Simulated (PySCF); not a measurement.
Excitations are Tamm–Dancoff values on a coarser integration grid. The basis has no diffuse functions, so Rydberg states are missing or too high.

Z-matrix (Å, degrees):
```
C
C 1 1.4991
O 2 1.2017 1 125.22
H 2 1.1229 3 120.45 1 -179.16
C 1 1.5350 2 115.45 4 -176.87
H 5 1.0984 1 109.89 2 -39.26
H 5 1.0993 6 106.91 1 -121.01
C 1 1.5435 2 113.88 4 -49.93
H 8 1.0993 1 111.31 2 -79.07
H 8 1.1013 9 107.24 1 -121.14
C 1 1.5480 2 114.58 4 65.31
H 11 1.1003 1 112.73 2 62.99
H 11 1.1010 12 109.04 1 126.61
C 11 1.5348 12 113.62 13 127.81
H 14 1.0987 11 115.84 12 -62.77
C 14 1.5376 15 113.86 11 117.10
H 16 1.0996 14 111.92 15 78.22
H 16 1.0998 17 107.20 14 121.76
C 14 1.5386 15 114.01 16 125.58
H 19 1.0997 14 111.82 15 -76.94
H 19 1.0999 20 107.12 14 -121.36
```
Charge 0, spin multiplicity 1.

**Question.** Predict the HOMO–LUMO gap, HOMO and brightest of the four lowest singlets (TDA) from CAM-B3LYP-D3(BJ)/def2-TZVP // CAM-B3LYP-D3(BJ)/def2-SVP (PySCF).

**Answer.** 
```json
{
  "HOMO–LUMO gap": "9.32 eV",
  "HOMO": "-8.72 eV",
  "brightest of the four lowest singlets (TDA)": "7.99 eV"
}
```
